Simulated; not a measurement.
The numbers below are computed, except where a source is named.
Species: Mt4+. Configuration: [Rn] 5f14 6d5. Level of theory: scalar-relativistic Kohn-Sham, SCAN, spin-polarised, spherical densities, finite nucleus; open shells are filled with parallel spins first (spin-orbit coupling, left out, can overturn this in heavy ions); meta-GGA in the generalised Kohn-Sham scheme; Fermi nuclear charge, rms radius 6.02 fm (estimated from 0.836 A^(1/3) + 0.57 fm) (a radial shooting solver on a logarithmic mesh with Libxc functionals).

Normalised radial functions P(r) = r R(r), r in bohr:

r,6s up,6p up,5f down
0.0007197,0.1116,0.0031,0.0000
0.0009677,0.1291,0.0048,0.0000
0.001301,0.1469,0.0076,0.0000
0.001749,0.1636,0.0119,0.0000
0.002371,0.1770,0.0187,0.0000
0.003187,0.1824,0.0288,0.0000
0.004285,0.1750,0.0438,0.0000
0.005761,0.1482,0.0656,0.0001
0.007746,0.0952,0.0954,0.0002
0.0105,0.0103,0.1344,0.0006
0.01411,-0.0959,0.1761,0.0016
0.01898,-0.2013,0.2096,0.0045
0.02551,-0.2586,0.2120,0.0118
0.0343,-0.2076,0.1528,0.0300
0.04648,-0.0108,0.0083,0.0728
0.0625,0.2468,-0.1793,0.1580
0.08403,0.3583,-0.2921,0.3062
0.113,0.1218,-0.1762,0.5087
0.1531,-0.3460,0.1731,0.6901
0.2058,-0.4560,0.4023,0.6661
0.2768,0.0952,0.1445,0.2841
0.3721,0.6761,-0.4143,-0.4072
0.5003,0.3433,-0.5265,-1.0542
0.678,-0.6775,0.1291,-1.2643
0.9115,-1.2212,0.8846,-1.0050
1.226,-0.9413,1.0606,-0.5743
1.648,-0.4163,0.7083,-0.2351
2.215,-0.0995,0.2809,-0.0663
3.002,-0.0111,0.0599,-0.0108
4.036,-0.0005,0.0061,-0.0009
5.427,0.0000,0.0002,0.0000

6s up: eigenvalue -156.55 eV, 5 radial nodes at r = 0.0108, 0.0471, 0.123, 0.266, 0.557 bohr, <r> = 1.01 bohr, 90 % of the charge inside 1.43 bohr. 6p up: eigenvalue -96.226 eV, 4 radial nodes at r = 0.0471, 0.133, 0.299, 0.648 bohr, <r> = 1.25 bohr, 90 % of the charge inside 1.78 bohr. 5f down: eigenvalue -93.759 eV, 1 radial node at r = 0.316 bohr, <r> = 0.769 bohr, 90 % of the charge inside 1.17 bohr.

Empty levels of this run are not shown, since the potential may be unsettled where no density lies.

Timing: the run behind this took 0.42 s of wall time on one thread (processor not recorded).
